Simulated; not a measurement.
CH2BF2N (`FB1NC1F`) at its PBE0-D4/def2-TZVP geometry, where that method's forces vanish. Charge 0, multiplicity 1.

| atom | x (Å) | y (Å) | z (Å) |
| --- | --- | --- | --- |
| F1 | 1.156 | 1.883 | -0.568 |
| B2 | 0.517 | 0.779 | -0.270 |
| N3 | 0.669 | -0.506 | 0.134 |
| C4 | -0.711 | -0.114 | -0.040 |
| F5 | -1.443 | -0.024 | 1.125 |
| H6 | 1.122 | -1.365 | 0.393 |
| H7 | -1.308 | -0.653 | -0.774 |

(1) For each bond, give half the difference of the two atoms' forces along it (eV/Å; positive pushes the atoms apart) under PBE-D4, r2SCAN-D4, B3LYP-D4, ωB97M-V in def2-TZVPP. (An estimate is asked.)

Answers

(1) Computed: 
```json
{"bond": "F1–B2", "length (Å)": "1.310", "PBE-D4": "0.31", "r2SCAN-D4": "0.08", "B3LYP-D4": "0.16", "ωB97M-V": "0.20"}
{"bond": "B2–N3", "length (Å)": "1.355", "PBE-D4": "0.23", "r2SCAN-D4": "0.13", "B3LYP-D4": "0.03", "ωB97M-V": "0.06"}
{"bond": "B2–C4", "length (Å)": "1.536", "PBE-D4": "-0.04", "r2SCAN-D4": "-0.05", "B3LYP-D4": "-0.03", "ωB97M-V": "-0.01"}
{"bond": "N3–C4", "length (Å)": "1.445", "PBE-D4": "0.28", "r2SCAN-D4": "0.24", "B3LYP-D4": "0.21", "ωB97M-V": "0.25"}
{"bond": "N3–H6", "length (Å)": "1.006", "PBE-D4": "0.01", "r2SCAN-D4": "-0.10", "B3LYP-D4": "-0.10", "ωB97M-V": "-0.19"}
{"bond": "C4–F5", "length (Å)": "1.379", "PBE-D4": "0.51", "r2SCAN-D4": "0.36", "B3LYP-D4": "0.37", "ωB97M-V": "0.22"}
{"bond": "C4–H7", "length (Å)": "1.088", "PBE-D4": "-0.01", "r2SCAN-D4": "-0.13", "B3LYP-D4": "-0.21", "ωB97M-V": "-0.23"}
```

B3LYP here is the variant with VWN-RPA as its local correlation; programs differ in this.

Wall-clock times of runs on this molecule (7 atoms): PBE-D4/def2-TZVPP single point, 2.3 s; PBE0-D4/def2-TZVPP single point, 2.6 s; r2SCAN-D4/def2-TZVPP single point, 4.5 s; B97M-V/def2-TZVPP single point, 9.5 s; PBE0-D4/def2-TZVP relaxation, 32 s; PBE0-D4/def2-TZVP vibrational analysis, 89 s. They ran on 2 threads of Arm Neoverse V1. The hosts were shared with other jobs. The program was a development build.
